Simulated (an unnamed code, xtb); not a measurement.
Two isomers of C4H3FO2S

We compare I, `Cc1oc(=S)oc1F`, a singlet, with II, `O=C1OC=CS[C@@H]1F`, a singlet. Both are isolated molecules in the gas phase, relaxed with r2SCAN-D4/def2-SVP.

Q: Which of the two would you expect CCSD(T)/def2-SVP + ΔMP2/def2-TZVPP electronic energies to favour?

A: Structure II; the calculation gives E(II) − E(I) = −0.248 eV.

Level by level:

| level | geometry | E(II) − E(I) (eV) | departure from the last row (eV) | job, with rough time for the two |
| --- | --- | --- | --- | --- |
| GFN2-xTB | GFN2-xTB | +0.747 | +0.995 | optimisation |
| HF/STO-3G | GFN2-xTB | +0.595 | +0.843 | single point, 0.44 s |
| r2SCAN-D4/def2-SVP//GFN2-xTB | GFN2-xTB | +0.011 | +0.259 | single point, 4.5 s |
| r2SCAN-D4/def2-SVP | r2SCAN-D4/def2-SVP | +0.019 | +0.267 | optimisation, 35 s |
| HF/def2-SVP | r2SCAN-D4/def2-SVP | −0.219 | +0.029 | part of the CCSD(T) run |
| MP2/def2-SVP | r2SCAN-D4/def2-SVP | −0.093 | +0.155 | part of the CCSD(T) run |
| CCSD(T)/def2-SVP | r2SCAN-D4/def2-SVP | −0.152 | +0.096 | single point |
| CCSD(T)/def2-SVP + ΔMP2/def2-TZVPP | r2SCAN-D4/def2-SVP | −0.248 |  | single point, 85 s |

As drawn, II has 1 C=O, 2 C–S in place of 2 C–O, 1 C=S. Structure I has a 5-membered ring, II a 6-membered ring.

GFN2-xTB, HF/STO-3G put the two in the other order. r2SCAN-D4/def2-SVP//GFN2-xTB, r2SCAN-D4/def2-SVP find them nearly level. The largest departure from CCSD(T)/def2-SVP + ΔMP2/def2-TZVPP is that of GFN2-xTB, 0.995 eV. The last row adds to CCSD(T) the change of the MP2 difference between the two basis sets, here −0.096 eV.

With thermal terms from frequencies at re-optimised GFN2-xTB minima (ideal gas, soft modes damped towards free rotors, one conformer each, 298.15 K, 1 atm): the zero-point term adds −0.028 eV; ΔH is −0.285 and ΔG −0.261 eV.

The correlated steps freeze 12 core orbitals. Mirror images aren't counted in ΔG. Programs: unnamed code, xtb 6.7.1; the last row on 4 threads of Arm Neoverse V1 on a shared host.

Wall time of the runs with 11 atoms in the input: unnamed code (10 runs), 0.22 to 30 s each. They ran on 4 threads of Arm Neoverse V1. The times give a sense of scale. The machines were shared, and the unnamed code was a development build.
